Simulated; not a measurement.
All-electron atom: Tc+ in [Kr] 4d5 5s1. All-electron calculation, scalar-relativistic Kohn-Sham, TASK exchange with Perdew-Wang LDA correlation, spin-polarised, spherical densities, finite nucleus; open shells are filled with parallel spins first (spin-orbit coupling, left out, can overturn this in heavy ions); meta-GGA in the generalised Kohn-Sham scheme; Fermi nuclear charge, rms radius 4.4112 fm. Program: a radial shooting solver on a logarithmic mesh with Libxc functionals.

Normalised radial functions P(r) = r R(r), r in bohr:

| r | 4s up | 4s down |
|---|---|---|
| 0.002782 | 0.0890 | 0.0905 |
| 0.00374 | 0.1128 | 0.1147 |
| 0.004989 | 0.1398 | 0.1421 |
| 0.006654 | 0.1696 | 0.1724 |
| 0.008946 | 0.2005 | 0.2038 |
| 0.01193 | 0.2257 | 0.2294 |
| 0.01604 | 0.2379 | 0.2418 |
| 0.0214 | 0.2240 | 0.2276 |
| 0.02877 | 0.1680 | 0.1707 |
| 0.03837 | 0.0614 | 0.0624 |
| 0.05117 | -0.0942 | -0.0958 |
| 0.0688 | -0.2716 | -0.2761 |
| 0.09176 | -0.3866 | -0.3929 |
| 0.1234 | -0.3408 | -0.3462 |
| 0.1645 | -0.0772 | -0.0781 |
| 0.2195 | 0.3211 | 0.3268 |
| 0.2951 | 0.5999 | 0.6096 |
| 0.3935 | 0.4522 | 0.4578 |
| 0.5291 | -0.1520 | -0.1587 |
| 0.7057 | -0.8222 | -0.8348 |
| 0.9412 | -1.1245 | -1.1314 |
| 1.265 | -0.9086 | -0.9032 |
| 1.688 | -0.4827 | -0.4716 |
| 2.269 | -0.1628 | -0.1535 |
| 3.027 | -0.0354 | -0.0297 |
| 4.069 | -0.0043 | -0.0028 |
| 5.427 | -0.0002 | -0.0001 |
| 7.239 | 0.0000 | 0.0000 |
| 9.732 | 0.0000 | 0.0000 |

4s up: eigenvalue -85.405 eV, 3 radial nodes at r = 0.0434, 0.175, 0.497 bohr, <r> = 1.07 bohr, 90 % of the charge inside 1.56 bohr. 4s down: eigenvalue -81.081 eV, 3 radial nodes at r = 0.0434, 0.175, 0.496 bohr, <r> = 1.06 bohr, 90 % of the charge inside 1.54 bohr.

Empty levels of this run are not shown, since the potential may be unsettled where no density lies.

Cost: the calculation behind this took 0.34 s of wall time on one thread of Arm Neoverse N1. The host was shared with other jobs, which can slow a run.
